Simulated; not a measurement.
Program: an electronic-structure code.

Input file:

```yaml
crystal:
  periodic: [false, false, false]
  atoms:
    - { symbol: C, position_ang: [-1.511997, 0.763752, 0.215213] }
    - { symbol: C, position_ang: [-0.466305, -0.227474, 0.651701] }
    - { symbol: O, position_ang: [-0.321926, -1.299473, -0.2932] }
    - { symbol: C, position_ang: [0.858875, -0.969667, -1.016897] }
    - { symbol: Si, position_ang: [1.35937, 0.254956, 0.350373] }
    - { symbol: H, position_ang: [-1.642758, 1.569274, 0.970057] }
    - { symbol: H, position_ang: [-1.2448, 1.245928, -0.75171] }
    - { symbol: H, position_ang: [-2.491028, 0.253842, 0.077303] }
    - { symbol: H, position_ang: [-0.720697, -0.648808, 1.652848] }
    - { symbol: H, position_ang: [0.643289, -0.509059, -2.014668] }
    - { symbol: H, position_ang: [1.494815, -1.86744, -1.189818] }
    - { symbol: H, position_ang: [2.352008, -0.286501, 1.346841] }
    - { symbol: H, position_ang: [1.711453, 1.685868, 0.016759] }
basis:
  gaussian: { orbitals: def2-SVP }
hamiltonian:
  xc: lda
neb:
  order_check: false
  images: 5
  f_tol: 0.05
  max_iterations: 8
  initial_path: linear
  final_atoms:
    - { symbol: C, position_ang: [-1.511997, 0.763752, 0.215213] }
    - { symbol: C, position_ang: [-0.466305, -0.227474, 0.651701] }
    - { symbol: O, position_ang: [-0.321926, -1.299473, -0.2932] }
    - { symbol: C, position_ang: [0.858875, -0.969667, -1.016897] }
    - { symbol: Si, position_ang: [1.35937, 0.254956, 0.350373] }
    - { symbol: H, position_ang: [-1.642758, 1.569274, 0.970057] }
    - { symbol: H, position_ang: [-1.2448, 1.245928, -0.75171] }
    - { symbol: H, position_ang: [-2.491028, 0.253842, 0.077303] }
    - { symbol: H, position_ang: [-0.720697, -0.648808, 1.652848] }
    - { symbol: H, position_ang: [0.643289, -0.509059, -2.014668] }
    - { symbol: H, position_ang: [1.494815, -1.86744, -1.189818] }
    - { symbol: H, position_ang: [2.352008, -0.286501, 1.346841] }
    - { symbol: H, position_ang: [1.711453, 1.685868, 0.016759] }
```

Launched with:

```bash
$ dft run input.yaml --threads 2 --pin off --max-ram 3072MiB --backend cpu --events-out ev --progress --plain --runs-dir out
```

Task: What does the program answer?

Result: The program refused the input.

```
Error: invalid value for `neb.final_atoms`: is identical to crystal.atoms — the two endpoints must differ for a path to exist
```

The LDA/def2-SVP path search behind this (13 atoms in its input) lasted 0.03 s of wall time on 2 threads of Intel Xeon Platinum 8488C (Sapphire Rapids). The host was shared, so the time is rough. The program was a development build.
